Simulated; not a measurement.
Results of a calculation; reference values are marked as such.
Q: Code: a radial shooting solver on a logarithmic mesh with Libxc functionals. Model: scalar-relativistic Kohn-Sham, LB94 model potential, spin-polarised, spherical densities, finite nucleus; open shells are filled with parallel spins first (spin-orbit coupling, left out, can overturn this in heavy ions); Fermi nuclear charge, rms radius of each element as measured or else 0.836 A^(1/3) + 0.57 fm. Response by self-consistent Sternheimer equations with the Hartree and adiabatic LDA kernel, the relativistic mass of each level held fixed and spin-orbit coupling left out. For heavy and open-shell atoms this level of theory can miss by tens of per cent. Estimate the static dipole polarisabilities of Tl ([Hg] 6p1) and Rn+ ([Hg] 6p5) and the C6 coefficients of the three pairs.

A: alpha = 49.23 and 21.44 bohr^3; C6 = 471.6 (Tl-Tl), 304.4 (Tl-Rn+), 215.7 (Rn+-Rn+) hartree bohr^6.

Timing: two timed runs behind this needed 2.2 s of wall time each, on one thread (processor not recorded).
